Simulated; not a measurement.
`C=[CH][SnH2][CH3]` + `CCCO` → `C=COCCC` + `[CH3][SnH3]`  (substitution at a C–Sn bond)

Isolated molecules relaxed with PBE0-D4/def2-TZVP; ΔE leaves out vibrations. CCSD(T)/CBS is the MP2 limit (def2-TZVPP, def2-QZVPP) plus CCSD(T) − MP2 in def2-TZVPP, frozen cores. DFT in def2-TZVPP. B3LYP here is the variant with VWN-RPA as its local correlation; programs differ in this. Elements past krypton have def2 core potentials. For Sn outer-core shells are correlated without core-valence functions, which leaves a few kJ/mol of doubt a bond. One conformer a species, not always the lowest.

(1) Is it downhill or uphill in electronic energy at CCSD(T)/CBS, and by how much? (Estimate.)

(2) What do these levels give: PBE-D4, r2SCAN-D4, PBE0-D4, ωB97X-V, ωB97M-V, PBE, r2SCAN, B3LYP, MP2/def2-TZVPP, SCS-MP2/def2-TZVPP, CCSD(T)/def2-TZVPP, HF/CBS(def2)? (Best estimate.)

Largest T1 diagnostic among the species: 0.012.

## Answers

(1) Computed: Uphill: ΔE = +28.4 kJ/mol.

(2) The calculation gave: PBE-D4 8.4, r2SCAN-D4 7.1, PBE0-D4 11.1, ωB97X-V 11.5, ωB97M-V 14.5, PBE 7.7, r2SCAN 7.2, B3LYP 10.0, MP2/def2-TZVPP 27.3, SCS-MP2/def2-TZVPP 25.4, CCSD(T)/def2-TZVPP 22.6, HF/CBS(def2) 13.1 kJ/mol.

In def2-TZVPP, CCSD(T) changes the Hartree–Fock value by +9.7 kJ/mol (the triples alone add −0.1 kJ/mol) and MP2 changes it by +14.4 kJ/mol.

Wall times of runs on species here (8 to 16 atoms): PBE-D4/def2-TZVPP single point (4 runs), 0.9 to 10 s each on 2 to 4 threads, plus one NVIDIA H100 GPU for one of the runs; PBE0-D4/def2-TZVP vibrational analysis (3 runs), 30 s to 2.4 min each on 2 to 4 threads. They ran on AMD EPYC 7R13 or Intel Xeon Platinum 8581C (where recorded). Some hosts and some GPUs were shared, so the times are rough. The program was a development build.
